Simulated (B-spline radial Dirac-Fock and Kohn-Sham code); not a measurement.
Calculated with a B-spline atomic structure program, using Dirac-Fock orbitals of the configuration average with a finite nucleus.

Q: This computed X-ray form factor belongs to an atom or ion in its tabulated ground configuration. Which?

| sin θ/λ (Å⁻¹) | f₀ |
| --- | --- |
| 0.1 | 13.993 |
| 0.16 | 13.982 |
| 0.28 | 13.944 |
| 0.33 | 13.922 |
| 1.11 | 13.168 |
| 1.32 | 12.852 |
| 1.57 | 12.430 |
| 2.23 | 11.173 |
| 2.65 | 10.340 |

A: Cf⁸⁴⁺, with 14 electrons in [Ne] 3s2 3p2. f₀ tends to the number of electrons as s goes to zero, which the first rows give only roughly, and the rate of fall reflects the nuclear charge, 98.
